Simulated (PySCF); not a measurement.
Isomers of C5H10N2Si.

All values: PBE0/pcSseg-1 (PySCF) at GFN2-xTB geometries, gas phase, one conformer each.

**Question.** Rank by the lowest Hirshfeld charge on any atom, highest value first.
A. `[H]/[N:5]=[CH:4]/[C@H:3]([N:2]=[CH2:1])[C@H:6]1[CH2:7][SiH2:8]1` with C1–N2–C3–C4 135°, N2–C3–C4–N5 -152°, N2–C3–C6–C7 81°
B. `[CH2:1]=[CH:2][CH2:3][NH:4][Si@@H:5]1[CH2:6][CH:7]=[N:8]1` with C1–C2–C3–N4 4°, C2–C3–N4–Si5 -81°, C3–N4–Si5–C6 -123°
C. `[NH2:1][CH2:2][c:3]1[cH:4][cH:5][n:6]([SiH3:7])[cH:8]1` with H–N1–C2–C3 -59° and 58°, N1–C2–C3–C4 -84°

**Answer.** A (-0.229 e), C (-0.251 e), B (-0.295 e).

**Question.** Rank by HOMO energy, highest first.
A. `[CH3:1][C@@H:2]1[CH2:3][NH:4][Si@@H:5]([C:6]#[N:7])[CH2:8]1` with C1–C2–C3–N4 -166°, C2–C3–N4–Si5 31°, C3–N4–Si5–C6 -125°, N4–Si5–C8–C2 -15°
B. `[NH2:1][CH2:2][c:3]1[cH:4][cH:5][n:6]([SiH3:7])[cH:8]1` with H–N1–C2–C3 -59° and 58°, N1–C2–C3–C4 -84°
C. `[CH:1]1=[N:2][Si@@H:3]([NH:4][CH:5]2[CH2:6][CH2:7]2)[CH2:8]1` with N2–Si3–N4–C5 -171°, Si3–N4–C5–C6 162°
D. `[CH2:1]=[CH:2][CH2:3][NH:4][Si@@H:5]1[CH2:6][CH:7]=[N:8]1` with C1–C2–C3–N4 4°, C2–C3–N4–Si5 -81°, C3–N4–Si5–C6 -123°
E. `[H]/[N:5]=[CH:4]/[C@H:3]([N:2]=[CH2:1])[C@H:6]1[CH2:7][SiH2:8]1` with C1–N2–C3–C4 135°, N2–C3–C4–N5 -152°, N2–C3–C6–C7 81°

**Answer.** B (-6.08 eV), C (-6.40 eV), D (-6.58 eV), E (-6.87 eV), A (-7.18 eV).

**Question.** Rank by the highest IAO charge on any atom, lowest value first.
A. `[H]/[N:5]=[CH:4]/[C@H:3]([N:2]=[CH2:1])[C@H:6]1[CH2:7][SiH2:8]1` with C1–N2–C3–C4 135°, N2–C3–C4–N5 -152°, N2–C3–C6–C7 81°
B. `[NH2:1][CH2:2][c:3]1[cH:4][cH:5][n:6]([SiH3:7])[cH:8]1` with H–N1–C2–C3 -59° and 58°, N1–C2–C3–C4 -84°
C. `[CH:1]1=[N:2][Si@@H:3]([NH:4][CH:5]2[CH2:6][CH2:7]2)[CH2:8]1` with N2–Si3–N4–C5 -171°, Si3–N4–C5–C6 162°
D. `[CH3:1][C@@H:2]1[CH2:3][NH:4][Si@@H:5]([C:6]#[N:7])[CH2:8]1` with C1–C2–C3–N4 -166°, C2–C3–N4–Si5 31°, C3–N4–Si5–C6 -125°, N4–Si5–C8–C2 -15°

**Answer.** A (+0.630 e), B (+0.760 e), D (+1.013 e), C (+1.129 e).

All values together:

```csv
SMILES,μ (D),HOMO (eV),LUMO (eV),lowest IAO charge (e),highest IAO charge (e),lowest Hirshfeld charge (e),highest Hirshfeld charge (e)
C1=N[Si@@H](NC2CC2)C1,2.63,-6.40,-0.20,-0.651 (N),+1.129 (Si),-0.293 (N),+0.431 (Si)
[H]/N=C/[C@H](N=C)[C@H]1C[SiH2]1,0.54,-6.87,-0.48,-0.523 (C),+0.630 (Si),-0.229 (N),+0.304 (Si)
C=CCN[Si@@H]1CC=N1,2.33,-6.58,-0.18,-0.672 (N),+1.122 (Si),-0.295 (N),+0.431 (Si)
C[C@@H]1CN[Si@@H](C#N)C1,4.60,-7.18,-0.46,-0.681 (N),+1.013 (Si),-0.242 (N),+0.430 (Si)
NCc1ccn([SiH3])c1,2.84,-6.08,0.24,-0.572 (N),+0.760 (Si),-0.251 (N),+0.385 (Si)
```

Conformers: `[CH:1]1=[N:2][Si@@H:3]([NH:4][CH:5]2[CH2:6][CH2:7]2)[CH2:8]1` with N2–Si3–N4–C5 -171°, Si3–N4–C5–C6 162°; `[H]/[N:5]=[CH:4]/[C@H:3]([N:2]=[CH2:1])[C@H:6]1[CH2:7][SiH2:8]1` with C1–N2–C3–C4 135°, N2–C3–C4–N5 -152°, N2–C3–C6–C7 81°; `[CH2:1]=[CH:2][CH2:3][NH:4][Si@@H:5]1[CH2:6][CH:7]=[N:8]1` with C1–C2–C3–N4 4°, C2–C3–N4–Si5 -81°, C3–N4–Si5–C6 -123°; `[CH3:1][C@@H:2]1[CH2:3][NH:4][Si@@H:5]([C:6]#[N:7])[CH2:8]1` with C1–C2–C3–N4 -166°, C2–C3–N4–Si5 31°, C3–N4–Si5–C6 -125°, N4–Si5–C8–C2 -15°; `[NH2:1][CH2:2][c:3]1[cH:4][cH:5][n:6]([SiH3:7])[cH:8]1` with H–N1–C2–C3 -59° and 58°, N1–C2–C3–C4 -84°.

Timing: 5 timed runs behind this (PBE0/pcSseg-1 NMR shielding; inputs of 18 atoms) needed 28 to 50 s of wall time each (median 34 s), on one thread of various Arm Neoverse processors (where recorded). Some hosts were shared with other jobs, which can slow a run.
